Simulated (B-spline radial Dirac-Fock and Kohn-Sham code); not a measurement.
# Core and valence levels of Bk⁵³⁺

System: Bk⁵³⁺ in the configuration 1s2 2s2 2p6 3s2 3p6 3d10 4s2 4p6 4d8; nuclear rms radius 5.8153 fm (A = 247).

Input file task.json (cfg lists n, l and occupation; rrms is the nuclear radius in fm):

```json
{"items": [{
  "Z": 97,
  "q": 53,
  "cfg": [[1, 0, 2], [2, 0, 2], [2, 1, 6], [3, 0, 2], [3, 1, 6], [3, 2, 10], [4, 0, 2], [4, 1, 6], [4, 2, 8]],
  "A": 247,
  "rrms": 5.8153,
  "do": ["binding"]
}]}
```

Command: `python xray_run.py task.json out`

Calculated with a radial atomic solver, using multi-electron Dirac-Fock with separately optimised hole states, Breit and Lamb-shift corrections added in first order. No correlation. Energies are counted from the vacuum level. Subshells whose hole state is unreliable or did not converge are left out.

All terms are in eV, carry their sign (relaxation lowers the binding energy) and add up to the binding energy; ⟨r⟩ is the mean radius of the orbital in the initial state.

```
subshell  −ε (Koopmans)  relaxation    Gaunt  retardation      QED  binding energy  ⟨r⟩ (bohr)
       K       135284.1      -75.51  -643.15        62.88  -309.95        134318.4       0.013
      L1        28192.4      -32.34   -82.43         6.73   -53.17         28031.2       0.052
      L2        27304.6      -38.37  -136.71        12.57    -5.64         27136.4       0.042
      L3        22302.1      -31.44   -84.93        20.68    -7.30         22199.1       0.053
      M1         9290.9       -9.55   -18.08         1.57   -12.74          9252.1       0.135
      M2         8892.4      -10.80   -29.00         2.21    -1.77          8853.1       0.126
      M3         7687.8       -8.54   -17.94         4.50    -2.09          7663.8       0.145
      N1         4164.2       -1.66    -5.81         0.60    -4.03          4153.3       0.276
      N2         3978.9       -1.83    -9.00         0.76    -0.53          3968.3       0.271
      N3         3593.6       -1.42    -5.53         1.52    -0.68          3587.5       0.299
    N4,5         3269.2       -1.55    -3.23         0.53     0.12          3265.1       0.295
```

For the deepest level, K (1s), the Breit terms make up -0.432 % of the binding energy, QED -0.231 % and orbital relaxation -0.056 %.

Spin-orbit splittings: 2p 4937.3 eV, 3p 1189.3 eV, 4p 380.8 eV.

Going to the tabulated ground configuration of the next ion removes an electron from N4,5 (4d), computed at 3265.1 eV. NIST lists 3232 ± 5 eV as the ionisation energy of this species (theoretical), -33.10 eV from the computed value. Where a p, d or f shell is open in either ion the computed value averages over both j values and all terms, while the table refers to the lowest levels; that difference holds spin-orbit splitting (largest in heavy or highly charged ions), term energies where several electrons share open shells, and correlation, and it can reach 10 % or more.
